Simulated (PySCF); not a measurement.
# Assignment exercise: C₃H₉NO₄Si

Geometry (Å), atoms numbered from 1 in this order:
```xyz
18

C    -2.8906   -0.3476    0.8918
O    -1.5053   -0.1598    0.8187
Si   -0.6498   -0.0819   -0.5386
N    -1.1128    1.2664   -1.5093
O    -0.7464   -1.4420   -1.4110
O     0.8762    0.0901    0.1437
C     1.9624   -0.1266   -0.5652
C     3.2325    0.0762    0.2160
O     1.9319   -0.4414   -1.7318
H    -3.1547   -1.3492    0.5505
H    -3.1865   -0.2227    1.9334
H    -3.4117    0.3810    0.2692
H    -0.6929    1.3843   -2.4170
H    -1.2374    2.1629   -1.0682
H    -0.0465   -1.6042   -2.0448
H     3.9957   -0.6123   -0.1356
H     3.5824    1.0929    0.0455
H     3.0447   -0.0596    1.2762
```

PySCF 2.14.0 with density-fitted response routines calculation with PBE0/pcSseg-1 with gauge-including orbitals and geometry: GFN2-xTB; no solvent, single conformer, no relativistic terms, averaged over atoms made equivalent by symmetry, fast rotation or ring inversion.

References, each an isolated molecule treated in the same way: ¹³C (σ = 186.93 ppm) and ¹H (σ = 31.72 ppm) vs TMS.

(1) Assign these signals to the numbered atoms. ¹³C{¹H} NMR (computed): δ 179.5, 52.4, 24.1.

(2) Assign these signals to the numbered atoms. ¹H NMR (400 MHz, computed): δ 3.94 (s, 3H), 3.08 (br s, 1H), 2.10 (s, 3H), 0.69 (br s, 2H).

## Answers

(1) 
```tsv
δ (ppm)	atoms	environment	reason
179.5	C7	carbonyl carbon	–
52.4	C1	methyl carbon bonded to O	the inductive effect lowers its shielding
24.1	C8	methyl carbon α to a carbonyl	α to the electron-withdrawing carbonyl group
```

(2) 
```tsv
δ (ppm)	atoms	environment	reason
3.94	H10/H11/H12	hydrogen on a methyl carbon bonded to O	its carbon carries O, which withdraws density
3.08	H15	hydrogen on an oxygen bonded to Si	exchangeable, gas-phase position
2.10	H16/H17/H18	hydrogen on a methyl carbon α to a carbonyl	α to C=O
0.69	H13/H14	hydrogen on a nitrogen bonded to Si	exchangeable; this is the value without hydrogen bonding to other molecules
```

OH/NH shifts are gas-phase values; hydrogen bonding in solution moves them, usually downfield. Shifts are as computed. Against solution values, carbons near 30 ppm lie about +3 ppm off and those near 130 ppm about +5 ppm. Of 1309 compounds with measured shifts, 239 miss one by over three times the rms of a fit or turn the order of signals round; such compounds aren't used in these exercises. No couplings were computed; multiplicities are counted from neighbouring protons, with m where these are inequivalent, close in shift, in a saturated or five-membered ring or joined by F or P, and br s for small geminal =CH2 splittings.

Cost: the PBE0/pcSseg-1 NMR shielding run behind this (18 atoms in its input) needed 69 s of wall time on one thread of Arm Neoverse N1, with a peak memory of 0.92 GiB. The host was shared with other jobs.
